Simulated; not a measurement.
`[SiH3][Sb]([SiH3])[Cl]` + `N=C(O)F` → `O/C(F)=N/[SiH3]` + `[SiH3][SbH][Cl]` at 700 K and 1 bar (cleavage of the Si–Sb bond).

Program: an electronic-structure code. Geometries: PBE0-D4/def2-TZVP. ΔE: electronic, gas phase. CCSD(T)/CBS is the MP2 limit (def2-TZVPP, def2-QZVPP) plus CCSD(T) − MP2 in def2-TZVPP, frozen cores. def2 core potentials past Kr. For Sb outer-core shells are correlated without core-valence functions, which leaves a few kJ/mol of doubt a bond. Each species was taken in one conformer, which may not be the lowest.

```json
{"species": "`[SiH3][Sb]([SiH3])[Cl]`", "CCSD(T)/CBS energy (Eh)": "-1281.59882", "H − E (kJ/mol)": "221.9", "S (J/(mol·K))": "538.7"}
{"species": "`N=C(O)F`", "CCSD(T)/CBS energy (Eh)": "-268.91127", "H − E (kJ/mol)": "146.3", "S (J/(mol·K))": "333.9"}
{"species": "`O/C(F)=N/[SiH3]`", "CCSD(T)/CBS energy (Eh)": "-559.20990", "H − E (kJ/mol)": "211.6", "S (J/(mol·K))": "435.0"}
{"species": "`[SiH3][SbH][Cl]`", "CCSD(T)/CBS energy (Eh)": "-991.30233", "H − E (kJ/mol)": "147.8", "S (J/(mol·K))": "433.4"}
```

H − E and S are ideal-gas, rigid-rotor, harmonic terms from PBE0-D4/def2-TZVP, for one conformer and one mirror image of each species. 1 Eh = 2625.50 kJ/mol, R = 8.31446 J/(mol·K).

Q: By hand: ΔE, ΔH, ΔS and ΔG.

A: ΔE = (-559.20990) + (-991.30233) − (-1281.59882) − (-268.91127) = -0.00214 Eh = -5.6 kJ/mol. Δ(H − E) = 211.6 + 147.8 − 221.9 − 146.3 = -8.8, so ΔH = -14.4 kJ/mol. ΔS = 435.0 + 433.4 − 538.7 − 333.9 = -4.2 J/(mol·K). ΔG = -14.4 − 700 × (-4.2)/1000 = -11.5 kJ/mol.

Q: By hand: the equilibrium constant, and the temperature at which ΔG would vanish if ΔH and ΔS stayed fixed.

A: log₁₀ K = −ΔG/(RT ln 10) = 0.9. ΔG = 0 at ΔH/ΔS = 3429 K, far beyond where these terms or the molecules hold.

The number of gas molecules stays the same, so ΔS is small and ΔH decides. A doubt of 5 kJ/mol in ΔE shifts log₁₀ K by 0.4 here. Other conformers and mirror images would add mixing entropy, several J/(mol·K) or more a flexible species. Modes under 60 cm⁻¹, often nearly free rotors, make the harmonic entropy too high. These are equilibria of isolated gas molecules and say nothing of rates. Largest T1 diagnostic: 0.013 (customary marks: 0.02 for closed shells, 0.045 for open ones).

Wall times of runs on species here (6 to 10 atoms): PBE0-D4/def2-TZVPP single point (4 runs), 0.9 to 5.5 s each; MP2/def2-QZVPP single point (4 runs), 4.2 to 28 s each; PBE0-D4/def2-TZVP relaxation (4 runs), 8 s to 2.5 min each; CCSD(T)/def2-TZVPP single point (4 runs), 17 s to 4.7 min each; PBE0-D4/def2-TZVP vibrational analysis (4 runs), 32 s to 3.7 min each. They ran on 2 to 4 threads of various AMD EPYC and Arm Neoverse processors. The hosts were shared, so the times are rough. The program was a development build.
